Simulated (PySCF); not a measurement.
Cost against size for one kind of job: PySCF, GIAO PBE0/pcSseg-1 NMR shielding, non-relativistic, gas phase; work: shieldings, charges and field gradients. Hardware: one thread, Arm Neoverse N1 (aarch64) (shared host). Other jobs ran on the host; a repeat could differ by tens of per cent or more. Peak memory is the resident size of the whole Python process, interpreter and libraries included.

```csv
species (SMILES),atoms,electrons,basis functions,SCF cycles,wall time,peak memory
COB(P)OC(C)C,20,72,203,14,74 s,0.91 GiB
CC[C@@H](C)OB(O)P,20,72,203,14,?,?
C[CH2][GeH2][BH]CSC,20,90,215,11,87 s,0.98 GiB
COB(CC#CC=O)OC,19,74,215,16,83 s,0.88 GiB
C=C=C(CCl)[C@H](C)B(F)F,18,84,217,14,84 s,1.0 GiB
C=C[C@H](Cl)/C(C)=C\B(F)F,18,84,217,14,81 s,1.0 GiB
B[C@H](C)CO/C=C/SC,22,78,225,14,1.7 min,1.0 GiB
C#C[Si@]([SeH])(NC)N(C)C,21,104,244,13,2.0 min,1.1 GiB
CC(C)OC(=O)O[C](=O)[GeH3],20,104,244,13,1.9 min,1.1 GiB
```

**Question.** Estimate the withheld figures.

**Answer.** `CC[C@@H](C)OB(O)P`: 70 s, 0.92 GiB.
